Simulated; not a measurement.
Born–Oppenheimer molecular dynamics of ClH3Sn (5 atoms, charge 0, multiplicity 1). It starts from a relaxed structure.

Level of theory: RKS PBE0-D4/def2-SVP.

```json
{"ensemble": "NVE (velocity Verlet)", "time step": "0.5 fs", "steps asked": "166", "starting velocities drawn for": "300 K", "seed": "495613"}
```

Frames 0.5 fs apart, positions in Å, forces in eV/Å.

Velocities at 0 fs (Å/ps):

```
Sn -0.13 0.16 0.51
Cl 0.58 -0.56 -1.93
H -5.09 15.66 23.17
H 13.54 -14.81 -23.98
H -13.13 -0.06 8.97
```

```xyz
5
Properties=species:S:1:pos:R:3:forces:R:3 time_fs=0 energy_less_start_eV=0.000 T=300
Sn 0.000 0.000 -0.051 0.00 0.00 0.00
Cl 0.000 0.000 2.308 0.00 0.00 0.00
H 1.640 0.000 -0.528 0.00 0.00 0.00
H -0.819 1.419 -0.529 0.00 0.00 0.00
H -0.819 -1.419 -0.529 0.00 0.00 0.00
5
Properties=species:S:1:pos:R:3:forces:R:3 time_fs=0.5 energy_less_start_eV=0.001 T=298
Sn 0.000 0.000 -0.050 -0.04 -0.09 0.02
Cl 0.000 0.000 2.307 -0.01 0.01 0.02
H 1.637 0.008 -0.517 0.07 -0.02 -0.03
H -0.812 1.412 -0.541 -0.05 0.08 -0.01
H -0.826 -1.420 -0.524 0.03 0.02 0.00
5
Properties=species:S:1:pos:R:3:forces:R:3 time_fs=1 energy_less_start_eV=0.003 T=292
Sn 0.000 0.000 -0.050 -0.08 -0.17 0.04
Cl 0.001 -0.001 2.306 -0.02 0.02 0.04
H 1.635 0.016 -0.505 0.14 -0.04 -0.06
H -0.806 1.405 -0.553 -0.10 0.15 -0.02
H -0.832 -1.419 -0.520 0.06 0.04 0.00
5
Properties=species:S:1:pos:R:3:forces:R:3 time_fs=1.5 energy_less_start_eV=0.007 T=282
Sn 0.000 0.000 -0.050 -0.12 -0.25 0.05
Cl 0.001 -0.001 2.305 -0.03 0.03 0.06
H 1.633 0.023 -0.494 0.21 -0.05 -0.09
H -0.799 1.398 -0.565 -0.14 0.22 -0.03
H -0.839 -1.419 -0.515 0.08 0.06 0.01
5
Properties=species:S:1:pos:R:3:forces:R:3 time_fs=2 energy_less_start_eV=0.012 T=270
Sn 0.000 0.000 -0.050 -0.15 -0.32 0.07
Cl 0.001 -0.001 2.304 -0.04 0.04 0.08
H 1.631 0.031 -0.483 0.27 -0.07 -0.11
H -0.793 1.392 -0.577 -0.18 0.28 -0.04
H -0.845 -1.419 -0.511 0.11 0.07 0.01
5
Properties=species:S:1:pos:R:3:forces:R:3 time_fs=2.5 energy_less_start_eV=0.017 T=256
Sn 0.000 0.000 -0.049 -0.18 -0.38 0.07
Cl 0.002 -0.001 2.303 -0.05 0.04 0.10
H 1.630 0.038 -0.472 0.31 -0.09 -0.13
H -0.788 1.386 -0.589 -0.22 0.33 -0.05
H -0.851 -1.419 -0.506 0.13 0.09 0.01
5
Properties=species:S:1:pos:R:3:forces:R:3 time_fs=3 energy_less_start_eV=0.022 T=242
Sn 0.000 0.000 -0.049 -0.20 -0.42 0.07
Cl 0.002 -0.002 2.302 -0.06 0.05 0.12
H 1.630 0.045 -0.461 0.35 -0.10 -0.15
H -0.782 1.381 -0.602 -0.24 0.37 -0.05
H -0.856 -1.418 -0.502 0.15 0.10 0.01
5
Properties=species:S:1:pos:R:3:forces:R:3 time_fs=3.5 energy_less_start_eV=0.028 T=229
Sn 0.000 0.001 -0.049 -0.21 -0.44 0.07
Cl 0.002 -0.002 2.301 -0.07 0.06 0.14
H 1.631 0.052 -0.451 0.37 -0.11 -0.17
H -0.778 1.377 -0.614 -0.26 0.39 -0.05
H -0.862 -1.417 -0.497 0.17 0.10 0.00
5
Properties=species:S:1:pos:R:3:forces:R:3 time_fs=4 energy_less_start_eV=0.032 T=218
Sn 0.000 0.001 -0.049 -0.22 -0.44 0.06
Cl 0.002 -0.002 2.300 -0.08 0.07 0.16
H 1.632 0.059 -0.441 0.38 -0.13 -0.18
H -0.774 1.374 -0.626 -0.27 0.40 -0.04
H -0.866 -1.416 -0.492 0.18 0.10 0.00
5
Properties=species:S:1:pos:R:3:forces:R:3 time_fs=4.5 energy_less_start_eV=0.036 T=208
Sn 0.000 0.001 -0.048 -0.21 -0.43 0.03
Cl 0.003 -0.002 2.300 -0.09 0.08 0.18
H 1.635 0.065 -0.432 0.37 -0.14 -0.18
H -0.771 1.372 -0.639 -0.26 0.39 -0.02
H -0.871 -1.415 -0.488 0.19 0.10 -0.01
5
Properties=species:S:1:pos:R:3:forces:R:3 time_fs=5 energy_less_start_eV=0.039 T=200
Sn 0.000 0.001 -0.048 -0.19 -0.39 0.00
Cl 0.003 -0.003 2.299 -0.10 0.09 0.20
H 1.638 0.071 -0.423 0.34 -0.15 -0.19
H -0.768 1.371 -0.652 -0.25 0.36 0.00
H -0.875 -1.413 -0.483 0.20 0.09 -0.02
5
Properties=species:S:1:pos:R:3:forces:R:3 time_fs=5.5 energy_less_start_eV=0.042 T=193
Sn -0.001 0.001 -0.048 -0.17 -0.34 -0.03
Cl 0.003 -0.003 2.298 -0.10 0.10 0.22
H 1.642 0.077 -0.415 0.30 -0.16 -0.19
H -0.766 1.371 -0.664 -0.23 0.33 0.02
H -0.878 -1.411 -0.479 0.20 0.08 -0.02
```

Of the whole run (83 fs, mean temperature of the second half 146 K): The conserved energy stayed within 0.041 meV per atom of its start (net change 0.027 meV per atom), so the integration is sound. Over the second half the temperature averaged 0.49 of the 300 K drawn at the start: a run that starts near a minimum puts about half its kinetic energy into the potential. A run of 0.083 ps of so small a system gives no equilibrium averages.

Time of the run: 4.4 min on 1 thread of Arm Neoverse V2, with other jobs on the host, peak memory 0.12 GiB.
